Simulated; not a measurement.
`C#C[Si](C)(C)Cl` + `[CH3][Zn][CH2]Cl` → `C#C[Si](C)(Cl)Cl` + `C[CH2][Zn][CH3]`  (redistribution)

Gas-phase electronic energies from the program, PBE0-D4/def2-TZVP geometries. CCSD(T)/CBS adds triple-zeta CCSD(T) − MP2 to the extrapolated MP2 energy (def2 sets, frozen cores). DFT in def2-TZVPP. Scalar relativity is left out up to krypton. Each species was taken in one conformer, which may not be the lowest.

(1) Is it downhill or uphill in electronic energy at CCSD(T)/CBS, and by how much? (An estimate is asked.)

(2) What do these levels give: PBE-D4, PBE0, MP2/def2-TZVPP, HF/def2-QZVPP, SCS-MP2/def2-QZVPP, CCSD/CBS(def2)? (Estimate.)

Largest T1 diagnostic among the species: 0.013.

Answers

(1) Computed: Downhill: ΔE = -99.3 kJ/mol.

(2) The program gave: PBE-D4 -96.7, PBE0 -98.6, MP2/def2-TZVPP -106.9, HF/def2-QZVPP -97.6, SCS-MP2/def2-QZVPP -103.2, CCSD/CBS(def2) -99.4 kJ/mol.

Wall-clock times of runs on species here: PBE0-D4/def2-TZVP vibrational analysis (2 runs), 99 s to 3.4 min each. They ran on 2 to 4 threads of AMD EPYC 7R13 or Arm Neoverse V2, plus one NVIDIA H100 GPU for one of the runs. Shared hosts and GPUs; development build.
